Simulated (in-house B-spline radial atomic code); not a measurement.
The numbers below are computed, except where a source is named.
**C6 from the polarisability at imaginary frequency: Fl2+**

BHandHLYP linear response of the closed shell [Rn] 5f14 6d10 7s2, from a B-spline radial code for spherical atoms; scalar-relativistic (spin-free one-electron X2C), finite nucleus, no spin-orbit coupling; shells from n = 5 respond.

The dispersion coefficient of two like species is C6 = (3/π) ∫ α(iu)² du from 0 to ∞.

| u (hartree) | α(iu) (bohr³) |
| --- | --- |
| 0 | 12.68 |
| 0.156 | 12.17 |
| 0.364 | 10.49 |
| 0.624 | 8.259 |
| 1.04 | 5.742 |
| 1.56 | 3.919 |
| 2.34 | 2.477 |
| 3.64 | 1.401 |
| 5.2 | 0.8554 |
| 7.79 | 0.4745 |
| 13 | 0.2122 |
| 26 | 0.06425 |

Fit one oscillator, α(iu) = α(0)/(1 + u²/ω²), through u = 1.04 and estimate C6.

From α(0)/α(iu) − 1 = 12.68/5.742 − 1 = 1.2083, ω = u/√1.2083 = 0.9461 hartree (25.7 eV). London's formula gives C6 = (3/4) α(0)² ω = 0.75 × 12.68² × 0.9461 = 114.1 hartree·bohr⁶, and the oscillator holds f = α(0) ω² = 11.35 electrons, of a sum of oscillator strengths of 57.8.

How does that compare with the full integral?

The program's quadrature over all excitations gives C6 = 116.6, so the single oscillator is off by -2.1 %. At the last point the fit gives α = 0.0168 against 0.0642: higher excitations, and deeper shells where there are any, keep the true curve higher at large u.

The calculation behind this took 2.9 s of wall time on one thread of AMD EPYC 9R45 (Zen 5). The host was shared with other jobs.
